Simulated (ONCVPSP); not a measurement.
**Logarithmic derivatives: Fr, ONCV**

* Element: Fr (Z = 87)
* Generator: ONCVPSP 4.0.1
* Type: optimised norm-conserving Vanderbilt (ONCV)
* Functional: PBEsol
* Relativity: scalar-relativistic
* Frozen core: [Xe] 4f14 5d10
* Valence charge: 9
* Reference configuration: 6s2 6p6 7s1
* Partial waves: 6s+7s: rc 3.30 bohr, ncon 4, nbas 8, qcut 3.8 1/bohr, 2 projectors; 6p: rc 2.10 bohr, ncon 4, nbas 9, qcut 3.4 1/bohr, 2 projectors, debl 0.7 Ha; d scattering state at 0.07 Ha: rc 2.50 bohr, ncon 4, nbas 7, qcut 4 1/bohr, 2 projectors, debl 2.7 Ha; f scattering state at 0.31 Ha: rc 3.60 bohr, ncon 4, nbas 9, qcut 3.5 1/bohr, 1 projector
* Local potential: polynomial inside 2.10 bohr (lpopt 5, dvloc0 6 Ha)
* Core correction: none

The phase is arctan(r·R′/R) of the radial function R(r), unwrapped; energies in Ha, scanned from -3 to 5 Ha. A pole is an energy at which the radial function vanishes at the test radius. The pseudo phase is shifted by a multiple of π to meet the all-electron one at the reference energy, and phase errors are pseudo minus all-electron; the curves can meet again beyond the range given. Levels narrower than the energy grid can be missing from the lists of poles.

For each channel, where are the poles, and over which energies does the pseudopotential scatter like the atom?

| channel | radius (bohr) | reference energy (Ha) | poles, all-electron | poles, pseudo | unbroken range about the reference energy with phases within 0.05 rad | phase error 1 Ha above the reference energy (rad) |
| --- | --- | --- | --- | --- | --- | --- |
| s | 3.34 | -0.08 | -1.00, 1.29, 4.67 | -1.00, 1.25, 3.68 | below 1.9 | -0.004 |
| p | 2.14 | -0.45 | 1.20 | 1.20 | below 3.2 | -0.000 |
| d | 2.54 | 0.07 | -2.10, 1.71 | 1.69 | -1.9 to 3.4 | -0.004 |
| f | 3.66 | 0.31 | 0.43, 1.67, 3.92 | 0.44, 2.70 | 0.2 to 0.5 | +0.304 |

Phases in the d channel:

| E (Ha) | all-electron | pseudo |
| --- | --- | --- |
| -2.98 | 1.363 | -1.769 |
| -2.54 | 1.329 | -1.790 |
| -2.10 | -1.577 | -1.819 |
| -1.66 | -1.839 | -1.861 |
| -1.22 | -1.916 | -1.929 |
| -0.78 | -2.052 | -2.061 |
| -0.34 | -2.408 | -2.414 |
| 0.10 | -3.539 | -3.539 |
| 0.54 | -4.315 | -4.318 |
| 0.98 | -4.550 | -4.554 |
| 1.42 | -4.662 | -4.665 |
| 1.86 | -4.737 | -4.740 |
| 2.30 | -4.808 | -4.809 |
| 2.74 | -4.900 | -4.900 |
| 3.18 | -5.090 | -5.099 |
| 3.62 | -5.894 | -6.226 |
| 4.06 | -7.300 | -7.508 |
| 4.50 | -7.602 | -7.726 |
| 4.94 | -7.707 | -7.822 |

The ONCVPSP run behind this took 5.6 s (wall time) on one thread (processor not recorded).
